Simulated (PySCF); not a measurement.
Species: ZrCp2Cl2, C10H10Cl2Zr (singlet state).
Bonds: Zr1–C2, Zr1–C3, Zr1–C4, Zr1–C5, Zr1–C6, Zr1–C12, Zr1–C13, Zr1–C14, Zr1–C15, Zr1–C16, Zr1–Cl22, Zr1–Cl23, C2–C3, C2–C6, C3–C4, C4–C5, C5–C6, C12–C13, C12–C16, C13–C14, C14–C15, C15–C16. Hydrogens: H7 on C2; H8 on C3; H9 on C4; H10 on C5; H11 on C6; H17 on C12; H18 on C13; H19 on C14; H20 on C15; H21 on C16.

The calculation used PBE0-D3(BJ)/def2-SVP geometry optimisation, gas phase, def2 core potentials past Kr (PySCF 2.14.0).

(1) List the bond lengths, angles and torsions at this level.

Answers

(1) 
```
                    bond  length (Å)
          Zr1–C2, Zr1–C3       2.510
 Zr1–C4, Zr1–C5, Zr1–C15       2.533
Zr1–C6, Zr1–C12, Zr1–C16       2.498
        Zr1–C13, Zr1–C14       2.524
      Zr1–Cl22, Zr1–Cl23       2.416
  C2–C3 and 4 like bonds       1.411
  C2–C6 and 4 like bonds       1.420
  C2–H7 and 9 like bonds       1.089
```

Bonds in one row agree within 0.01 Å and their mean is given. A selection of angles:
```
        angle  degrees
    C2–Zr1–C3     32.7
    C2–Zr1–C4     54.0
   C2–Zr1–C12     77.1
   C2–Zr1–C13    107.8
   C2–Zr1–C14    128.9
  C2–Zr1–Cl22    117.9
  C2–Zr1–Cl23    125.8
   C3–Zr1–C12    104.2
   C3–Zr1–C13    136.8
   C3–Zr1–C14    142.1
   C3–Zr1–C15    110.1
   C3–Zr1–C16     90.2
  C3–Zr1–Cl22     86.0
  C3–Zr1–Cl23    131.5
    C4–Zr1–C5     32.2
   C4–Zr1–C12    131.1
   C4–Zr1–C13    157.8
   C4–Zr1–C14    168.3
   C4–Zr1–C16    122.9
  C4–Zr1–Cl22     79.9
  C4–Zr1–Cl23    100.3
   C5–Zr1–C12    116.5
   C5–Zr1–C14    159.3
   C5–Zr1–C15    161.6
  C5–Zr1–Cl22    106.8
   C6–Zr1–C12     84.2
   C6–Zr1–C14    135.7
   C6–Zr1–C15    132.6
   C6–Zr1–C16    100.1
  C6–Zr1–Cl22    133.9
  C6–Zr1–Cl23     93.0
 C13–Zr1–Cl22    122.1
 C14–Zr1–Cl22     89.6
 C16–Zr1–Cl22    102.8
Cl22–Zr1–Cl23     98.7
    Zr1–C2–C3     73.6
     C3–C2–C6    108.0
    Zr1–C3–C4     74.6
    Zr1–C5–C6     72.2
```

Torsions: C2–Zr1–C4–C3 -37° (synclinal); C2–Zr1–C5–C4 -78° (synclinal); C2–Zr1–C12–C13 -160° (antiperiplanar); C2–Zr1–C13–C12 21° (synperiplanar); C2–Zr1–C14–C13 -58° (synclinal); C2–Zr1–C15–C14 -137° (anticlinal); C2–Zr1–C16–C12 -86° (synclinal). The mirror-image conformer, all signs reversed, is as good.

The C–Zr distances run from 2.497 Å (Zr1–C16) to 2.535 Å (Zr1–C5), a spread of 0.038 Å. Zr1 (zirconium bonded to 10 C and 2 Cl) has angles from 32.2° to 168.3°.

Point group: near Cs, missed by 0.40 Å at most; the miss may be what the optimiser left on a soft mode. PBE0-D3(BJ)/def2-SVP frequencies: not computed here.

The PBE0-D3(BJ)/def2-SVP geometry optimisation behind this (23 atoms in its input) took 7.6 min of wall time on 2 threads of Intel Xeon 6975P-C, with a peak memory of 1.8 GiB. The host was shared, so the time is rough.
